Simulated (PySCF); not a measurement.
A structure optimised at GFN2-xTB (Å):
```
atom  x, y, z in Å
F1    -1.8080   -0.8233    1.5460
C2    -1.9659    0.0007    0.4623
C3    -1.0016   -0.4051   -0.6555
N4     0.3520   -0.0278   -0.3624
C5     1.2009   -0.6533    0.5098
C6     2.3475    0.0849    0.5117
N7     2.2218    1.1429   -0.3321
C8     1.0239    1.0529   -0.8328
H9    -1.7707    1.0219    0.8052
H10   -3.0055   -0.1029    0.1362
H11   -1.3108    0.0864   -1.5812
H12   -1.0568   -1.4904   -0.7882
H13    0.9154   -1.5366    1.0419
H14    3.2529   -0.0775    1.0601
H15    0.6002    1.7355   -1.5430
```

Charge 0, singlet.

Which heavy atoms are bonded, and with what formal order?

F1–C2 1.37 Å (single); C2–C3 1.53 Å (single); C3–N4 1.44 Å (single); N4–C5 1.37 Å (aromatic); C5–C6 1.36 Å (aromatic); C6–N7 1.36 Å (aromatic); N7–C8 1.30 Å (aromatic); N4–C8 1.36 Å (aromatic). Bonds to hydrogen (Å): C2–H9 1.09; C2–H10 1.09; C3–H11 1.09; C3–H12 1.09; C5–H13 1.07; C6–H14 1.07; C8–H15 1.07.

Write the SMILES.

`FCCn1ccnc1`, C5H7FN2. Among its features: pyridine-type ring nitrogen, pyrrole-type ring nitrogen and C–F bond.

What is the point group of this geometry?

C1 (no symmetry element, even within 0.4 Å).

Which rings does it hold (smallest set)?

N4–C5–C6–N7–C8 (5 members, 0.00 Å rms from planarity).

Describe the place of each heavy atom.

F1: alkyl fluorine; C2: sp3 C–F carbon; C3: sp3 carbon bound to nitrogen; N4: pyrrole-type nitrogen; C5: aromatic CH next to a ring nitrogen; C6: aromatic CH next to a ring nitrogen; N7: pyridine-type nitrogen; C8: aromatic CH next to a ring nitrogen.

What is the arrangement about C8?

It has 3 neighbours (N7, N4, H15) and is planar (angles 125.1°, 122.8° and 112.2°, sum 360.0°, 0.00 Å off the plane of its three neighbours).

What is the arrangement about C2?

It has 4 neighbours (F1, C3, H9, H10) and is tetrahedral (angles from 106.7° to 111.3°).

All values are computed, not measured.

Timing: the TDDFT CAM-B3LYP/def2-SVPD run behind this (15 atoms in its input) needed 2.2 min on one thread (processor not recorded).
